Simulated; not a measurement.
# Abstraction of H: GaH2(OH) + C2H5OSi → GaH2O + C2H6OSi

Species: GaH2(OH), singlet; C2H5OSi `C=C[SiH2][O]`, doublet; GaH2O `[O][GaH2]`, doublet; C2H6OSi `C=C[SiH2]O`, singlet. A radical takes H: the energy is the difference in strength between two O–H bonds in different surroundings.

Shapes, held fixed at every level: PBE0-D4/def2-TZVP. Flexible molecules stand in one conformer, not always the lowest. Programs: an electronic-structure code. The zero-point and thermal change to 298 K, harmonic and unscaled (PBE0-D4/def2-TZVP), is +0.9 kJ/mol.

Task: Estimate ΔH(298 K) of this reaction.

Result: The highest level, CCSD(T)/def2-TZVPP, gives ΔH(298 K) = -10.2 kJ/mol; the levels span -17.4 to -7.5. The column of differences is taken from that level and isn't an error. No measured value is set beside it here. Open shells run unrestricted unless RO is named. Relativity is left out for Ga unless named. Correlated rows may include outer-core shells of Ga, which these sets cover unevenly.

```csv
level,kind,ΔH(298 K) (kJ/mol),less CCSD(T)/def2-TZVPP
HF/def2-SVP,Hartree–Fock,-17.4,-7.2
HF/def2-TZVPP,Hartree–Fock,-15.2,-5.0
r2SCAN-D4/def2-TZVPP,meta-GGA,-7.5,+2.7
r2SCAN0-D4/def2-TZVPP,global hybrid,-10.7,-0.5
CCSD(T)/def2-SVP,coupled cluster or CI,-12.8,-2.6
CCSD/def2-TZVPP,coupled cluster or CI,-10.9,-0.7
CCSD(T)/def2-TZVPP,coupled cluster or CI,-10.2,0.0
```

Timing: 20 timed runs behind this (inputs of 4 to 10 atoms) needed 1.7 s to 4 min of wall time each (median 12 s), on 2 to 4 threads of Arm Neoverse V1 (where recorded). For example: CCSD(T)/def2-SVP single point (4 runs), 1.7 to 8.5 s each; CCSD(T)/def2-TZVPP single point (4 runs), 14 s to 3.3 min each. Each time covers all that its run computed. Some hosts were shared, and the program was a development build.
